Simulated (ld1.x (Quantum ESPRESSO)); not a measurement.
# Varying the TM potential for Ga (Z = 31)

Base potential:

| Property | Result |
| --- | --- |
| Element | gallium |
| Generator | ld1.x (Quantum ESPRESSO) 7.5 |
| Type | norm-conserving Troullier–Martins (Kleinman–Bylander form) |
| Functional | PBE |
| Relativity | scalar-relativistic |
| Frozen core | [Ar] |
| Valence charge | 13 |
| Reference configuration | 3d10 4s1.75 4p1.25 |
| Partial waves | 4s (bound): rc 1.35 bohr; 3d (bound): rc 1.15 bohr; 4p (bound): rc 2.70 bohr |
| Local potential | the p channel |
| Core correction | a·sin(br)/r model core inside 0.95 bohr |

Cutoffs, loose and tight: the cutoffs (Ry, on a coarse ladder) from which the occupation-weighted sum of valence levels, in a spherical-Bessel basis at the reference potential, stays within 10 and 1 mRy of its value at 400 Ry. They do not see the model core or the augmentation charge, which bear on the density cutoff. Test errors are all-electron minus pseudo excitation energies from the reference, over the configurations 3d10 4s2 4p1; 3d10 4s2 4p0; 3d10 4s1 4p0; 3d9 4s2 4p2; 3d10 4s1 4p2; 3d9 4s2 4p1; 3d9 4s0 4p0. A dash means not determined; rows that change the core or the reference have their own tests. The largest error is taken over the tests solved by every variant that gives reliable tests at all: 3d10 4s1 4p2; 3d10 4s2 4p0; 3d9 4s0 4p0; 3d9 4s2 4p1.

A true bound ghost makes a file unfit for plane-wave use even where its test errors are small: the radial tests pick states by their node count and pass the ghost by.

| change | outcome | cutoff, loose | cutoff, tight | bound ghosts | largest test error (meV) |
| --- | --- | --- | --- | --- | --- |
| base | generated | 200 Ry | over 300 Ry | s | -834 |
| all radii but the core radius scaled by about 1.07 (s 1.44, p 2.90, d 1.24 bohr) | generated | 180 Ry | over 300 Ry | none | -790 |
| wave 4s (bound): rc 1.35 bohr becomes 4s (bound): rc 1.56 bohr | failed: run_pseudo: Errors in PS-KS equation | – | – | – | – |
| reference 3d10 4s2 4p1 | generated | 200 Ry | over 300 Ry | s | -847 |
| type ultrasoft; waves now 4s (bound): rcut 1.15, rcutus 1.35 bohr; 4s channel at 3.85 Ry: rcut 1.15, rcutus 1.35 bohr; 4p (bound): rcut 2.35, rcutus 2.70 bohr; 4p channel at 0.65 Ry: rcut 2.35, rcutus 2.70 bohr; 3d (bound): rcut 1.00, rcutus 1.15 bohr; 3d channel at 1.3 Ry: rcut 1.00, rcutus 1.15 bohr; local potential all-electron potential smoothed inside 1.70 bohr (lloc = -1); augmentation built from norm-conserving waves at rcut, not smoothed further | failed: run_pseudo: Errors in PS-KS equation | – | – | – | – |
| wave 3d (bound): rc 1.15 bohr becomes 3d (bound): rc 1.42 bohr | generated | 160 Ry | 260 Ry | s | -750 |
| core correction a·sin(br)/r model core inside 1.20 bohr | generated | 200 Ry | over 300 Ry | s | -806 |
| functional LDA (PZ) | generated | 200 Ry | over 300 Ry | s | -836 |

Q: What comes out with this change to the base: core [Ar] 3d10, valence charge 3; reference 4s2 4p0; waves now 4p (bound): rc 1.75 bohr; 4s (bound): rc 1.95 bohr; local potential the s channel; core correction none?

A: outcome: generated; cutoff, loose: 15 Ry; cutoff, tight: 35 Ry; bound ghosts: none; largest test error (meV): +171.

Timing: 9 timed runs behind this (2 unconverged or failed) lasted 0.34 to 2.6 s of wall time each (median 1.6 s), on one thread (processor not recorded).
